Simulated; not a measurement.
Results of a calculation; reference values are marked as such.
F, configuration [He] 2s2 2p5.

Level of theory: scalar-relativistic Kohn-Sham, r2SCAN, spin-unpolarised, spherical densities, finite nucleus; meta-GGA in the generalised Kohn-Sham scheme; Fermi nuclear charge, rms radius 2.8976 fm (a radial shooting solver on a logarithmic mesh with Libxc functionals).

Energy parts (eV):
part                     energy
total                 -2715.072
kinetic                2712.922
electron-nucleus      -6502.664
Hartree                1353.883
exchange-correlation   -279.214

Orbitals (lengths in bohr, moments of r in powers of bohr; r(max) is where P^2 peaks; r(90%) holds 90 % of the orbital's charge):
| orbital | occ. | eigenvalue (eV) | <r^4> | <1/r> | r(90%) | r(max) |
|---|---|---|---|---|---|---|
| 1s | 2 | -669.7287 | 0.004607 | 8.635 | 0.315 | 0.1144 |
| 2s | 2 | -31.5712 | 3.013 | 1.461 | 1.61 | 0.7633 |
| 2p | 5 | -11.5560 | 6.908 | 1.272 | 1.93 | 0.7118 |

The highest occupied level is 2p at -11.556 eV. The electron density at the nucleus is 464.8 e/bohr^3 (large components only). For comparison, the ionisation energy in NIST's Atomic Spectra Database is 17.423 eV (measured). In exact Kohn-Sham theory the highest level is minus the ionisation energy, but local and semilocal functionals leave it too shallow, through self-interaction and a potential that decays too fast; potentials with the right tail come closer. Summed over all electrons, <r^2> = 10.54 bohr^2, which gives a Langevin (diamagnetic) susceptibility term of -8.34 x 10^-6 cm^3/mol. The density falls to 0.001 e/bohr^3 at r = 3.09 bohr.

Beside tabulated values, note that spin-unpolarised runs miss the spin-polarisation part of the exchange energy of open shells.

Timing: the calculation behind this took 0.07 s of wall time on one thread (processor not recorded).
